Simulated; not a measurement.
Sr IV, configuration [Ar] 3d10 4s2 4p3 4f2 (not the ground configuration).

All-electron calculation, non-relativistic Kohn-Sham, TASK exchange with Perdew-Wang LDA correlation, spin-polarised, spherical densities, point nucleus; open shells are filled with parallel spins first (spin-orbit coupling, left out, can overturn this in heavy ions); meta-GGA in the generalised Kohn-Sham scheme; relativity is left out, which matters for an element this heavy. Program: a radial shooting solver on a logarithmic mesh with Libxc functionals.

Energy parts (hartree):
part                       energy
total                 -3127.02077
kinetic                3124.70505
electron-nucleus      -7398.80082
Hartree                1248.33041
exchange-correlation   -101.25541

Orbitals (lengths in bohr, moments of r in powers of bohr; r(max) is where P^2 peaks; r(90%) holds 90 % of the orbital's charge):
orbital  occ.  eigenvalue (hartree)   r(max)      <r>  r(90%)
1s up       1             -577.0022  0.02657  0.04024  0.0716
1s down     1             -576.9806  0.02657  0.04023  0.0716
2s up       1             -79.10510   0.1493   0.1772   0.273
2s down     1             -79.09470   0.1493   0.1772   0.273
2p up       3             -72.20139   0.1178   0.1524   0.248
2p down     3             -72.18086   0.1179   0.1524   0.248
3s up       1             -13.89015   0.4461   0.5032   0.746
3s down     1             -13.87379   0.4463   0.5029   0.745
3p up       3             -11.33840   0.4350   0.5025   0.763
3p down     3             -11.31649   0.4352   0.5018   0.761
3d up       5              -6.69984   0.3762   0.4945   0.799
3d down     5              -6.66843   0.3762   0.4915   0.792
4s up       1              -3.10973    1.187    1.310    1.89
4s down     1              -2.85212    1.186    1.312    1.90
4p up       3              -2.39950    1.272    1.420    2.07
4f up       2              -0.46888    3.072    3.433    5.23

The highest occupied level is 4f up at -12.759 eV. The spin density at the nucleus is -1.523 e/bohr^3 (1s -0.962, 2s 0.251, 3s 0.314, 4s -1.126). Summed over all electrons, <r^2> = 43.57 bohr^2, which gives a Langevin (diamagnetic) susceptibility term of -34.5 x 10^-6 cm^3/mol.

Empty levels of this run are not shown, since the potential may be unsettled where no density lies.

The calculation behind this took 0.22 s of wall time on one thread (processor not recorded).
